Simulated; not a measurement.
Reactions of `C[CH](F)[ZnH]`.

Computed with an electronic-structure code on PBE0-D4/def2-TZVP structures; ΔE is electronic, products minus reactants. CCSD(T)/CBS adds triple-zeta CCSD(T) − MP2 to the extrapolated MP2 energy (def2 sets, frozen cores). This one scheme is used for every species. For Ga outer-core shells are correlated without core-valence functions, which leaves a few kJ/mol of doubt a bond. Scalar relativity is left out up to krypton. One conformer a species, not always the lowest.

(1) Order these by ΔE at CCSD(T)/CBS, lowest first. (Estimate.)
A. `C[CH](F)[ZnH]` + `O[SiH3]` → `[SiH3][O][ZnH]` + `CCF`
B. `C[CH](F)[ZnH]` + `NCF` → `FC[NH][ZnH]` + `CCF`
C. `C[CH](F)[ZnH]` + `OCF` → `CC(F)OCF` + `[ZnH2]`
D. `C[CH](F)[ZnH]` + CH₃NH₂ → `CNC(C)F` + `[ZnH2]`
E. `C[CH](F)[ZnH]` + H–F → `[F][ZnH]` + `CCF`
F. `C[CH](F)[ZnH]` + `N#[C][GaH][Cl]` → `[CH3][Ga]([Cl])[C]#N` + `F[CH2][ZnH]`
G. `C[CH](F)[ZnH]` + `CNC(C)=O` → `CC(=O)N(C)C` + `F[CH2][ZnH]`

Largest T1 diagnostic: 0.018, for `[F][ZnH]`.

Answers

(1) E (-132.6 kJ/mol), A (-124.4 kJ/mol), B (-67.1 kJ/mol), F (-40.5 kJ/mol), D (-27.8 kJ/mol), C (-11.2 kJ/mol), G (+37.3 kJ/mol).

Wall-clock times of runs on species here: PBE0-D4/def2-TZVP vibrational analysis (14 runs), 1.2 s to 5.4 min each. They ran on 2 to 4 threads of various AMD EPYC, Arm Neoverse and Intel Xeon processors (where recorded), plus one NVIDIA H100 GPU for one of the runs. Some shared hosts and GPUs; development build.
